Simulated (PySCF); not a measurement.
Structure from NMR data

The spectra below were simulated for a compound C$_{6}$H$_{16}$OSi$_{2}$.

1H NMR (400 MHz, computed): δ 4.61 (m, 1H), 0.84 (t, 3H), 0.72 (m, 2H), 0.57 (q, 2H), 0.20 (m, 2H), 0.09 (s, 6H).

13C{1H} NMR (computed): δ 11.8 (CH2), 7.8 (CH3), -0.9 (CH3), -4.3 (CH2).

One computed conformer, no solvent model, no relativistic terms, one averaged value for each set of equivalent atoms. Geometry from PBE0-D3(BJ)/def2-SVP; shielding tensors at CAM-B3LYP/pcSseg-1 (GIAO); PySCF.

Scale: TMS for 1H (31.33 ppm) and 13C (182.45 ppm) (reference shieldings calculated alike).

Q: What is the structure?

A: 
- The formula gives 1 degree of unsaturation (1 ring in the answer).
- 4 carbon signals for 6 carbons: some carbons are equivalent by symmetry or fast rotation.
- Carbon types of the structure: 3 × CH2, 3 × CH3, leaving 1 H on heteroatoms.
- δC 11.8: sp3 CH2 bonded to Si; an electropositive neighbour leaves it electron-rich and shielded.
- δC 7.8: methyl carbon; aliphatic region, no heteroatom directly attached.
- δC -0.9: methyl carbon bonded to Si; an electropositive neighbour leaves it electron-rich and shielded.
- δC -4.3: three-membered-ring carbon; carbons of three-membered rings are unusually shielded.
- δH 0.72, 0.20: hydrogen on a three-membered-ring carbon; cyclopropane-type protons are shielded by the ring.
- δH 0.57: hydrogen on an sp3 CH2 bonded to Si; an electropositive neighbour shields it, as in TMS itself.
- δH 0.09: hydrogen on a methyl carbon bonded to Si; an electropositive neighbour shields it, as in TMS itself.

Structure: `C[Si](CC)(C)O[SiH]1CC1`.

The data come from this structure; uniqueness wasn't tested.

Shifts are as computed, not scaled to solution data. Of 1211 compounds with measured shifts, 218 miss one by over three times the rms of a fit or turn the order of signals round; such compounds aren't used in these exercises. Multiplicities follow the n + 1 count of equivalent neighbours, as no J values were calculated; m marks all less simple cases, F and P coupling included.

Cost: the CAM-B3LYP/pcSseg-1 NMR shielding run behind this (25 atoms in its input) needed 54 s on one thread (processor not recorded).
